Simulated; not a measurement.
Consider the redistribution: `BB(C)[SiH2]F` + `BCBO` → `BB(C)O` + `BCB[SiH2]F`.

Calculated with an electronic-structure code (gas phase, PBE0-D4/def2-TZVP geometries, no zero-point term in ΔE). CCSD(T)/CBS adds triple-zeta CCSD(T) − MP2 to the extrapolated MP2 energy (def2 sets, frozen cores). DFT in def2-TZVPP. One conformer a species, not always the lowest.

| level | ΔE (eV) |
| --- | --- |
| ωB97X-V | 0.33 |
| MP2/def2-TZVPP | 0.32 |

Question: What does CCSD(T)/CBS give? (Best estimate.)

Answer: The calculation gave: +0.32 eV. The listed levels differ from it by 0.01, 0.00 eV.

Largest T1 diagnostic among the species: 0.013.

From PBE to PBE0 (25 % exact exchange), in def2-TZVPP and without D4, ΔE moves by −0.04 eV. In def2-TZVPP, CCSD(T) changes the Hartree–Fock value by +0.08 eV (the triples alone add +0.02 eV) and MP2 changes it by +0.08 eV.

CCSD(T)/CBS has its own doubt, a few kJ/mol and more with outer-core shells, so smaller differences from it don't rank the levels.

Wall times of runs on species here: PBE0-D4/def2-TZVP vibrational analysis (3 runs), 87 s to 2 min each. They ran on 2 to 4 threads of Arm Neoverse V1 or Arm Neoverse V2 (where recorded). Some shared hosts; development build.
